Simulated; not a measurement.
Start from `[CH3][SnH]([AlH2])[SiH3]` and change one atom or group to get `[CH3][SnH]([SiH3])[Cl]`.

PBE0-D4/def2-TZVP geometries, multiplicity 1.

Elements past krypton have def2 core potentials.

```json
{"property": "size of the dipole moment (B3LYP/def2-TZVPP) / D", "`[CH3][SnH]([AlH2])[SiH3]`": "0.82"}
{"property": "HOMO energy (B3LYP/def2-TZVPP) / eV", "`[CH3][SnH]([AlH2])[SiH3]`": "-6.82"}
{"property": "ideal-gas entropy at 298 K and 1 bar (rigid rotor, harmonic PBE0-D4/def2-TZVP) / J/(mol·K)", "`[CH3][SnH]([AlH2])[SiH3]`": "433"}
{"property": "HOMO–LUMO gap (PBE0/def2-TZVPP) / eV", "`[CH3][SnH]([AlH2])[SiH3]`": "4.82"}
{"property": "zero-point energy (PBE0-D4/def2-TZVP) / kJ/mol", "`[CH3][SnH]([AlH2])[SiH3]`": "211.6"}
{"property": "LUMO energy (ωB97M-V/def2-TZVPP) / eV", "`[CH3][SnH]([AlH2])[SiH3]`": "-0.60"}
```

(1) Give the same properties after the change, and the shifts. (An estimate is asked.)

## Answers

(1) The calculation gave: 
```tsv
property	`[CH3][SnH]([SiH3])[Cl]`	shift
size of the dipole moment (B3LYP/def2-TZVPP) / D	2.97	2.15
HOMO energy (B3LYP/def2-TZVPP) / eV	-7.57	-0.75
ideal-gas entropy at 298 K and 1 bar (rigid rotor, harmonic PBE0-D4/def2-TZVP) / J/(mol·K)	399	-34
HOMO–LUMO gap (PBE0/def2-TZVPP) / eV	7.03	2.21
zero-point energy (PBE0-D4/def2-TZVP) / kJ/mol	180.3	-31.3
LUMO energy (ωB97M-V/def2-TZVPP) / eV	0.94	1.54
```

With PBE0 the HOMO falls by 0.78 eV and the LUMO rises by 1.43 eV, so the gap widens by about 2.21 eV. PBE moves the HOMO by -0.60 eV and ωB97M-V by -0.92 eV. The zero-point energy changes by -31.3 kJ/mol with -6 modes. Dipoles are sizes alone; their direction can turn. Modes under 60 cm⁻¹, often nearly free rotors, make the harmonic entropy too high.

B3LYP here is the variant with VWN-RPA as its local correlation; programs differ in this.

Positive LUMOs are unbound, so they and the gaps depend on the basis.

Wall times of runs on species here (11 to 13 atoms): PBE0-D4/def2-TZVPP single point (2 runs), 3.3 to 4.3 s each; wB97M-V/def2-TZVPP single point (2 runs), 11 to 17 s each; B97M-V/def2-TZVPP single point (2 runs), 13 to 15 s each; PBE0-D4/def2-TZVP relaxation (2 runs), 32 to 50 s each; PBE0-D4/def2-TZVP vibrational analysis (2 runs), 3 to 3.9 min each. They ran on 4 threads of Intel Xeon Platinum 8488C (where recorded). Some hosts were shared, so the times are rough. The program was a development build.
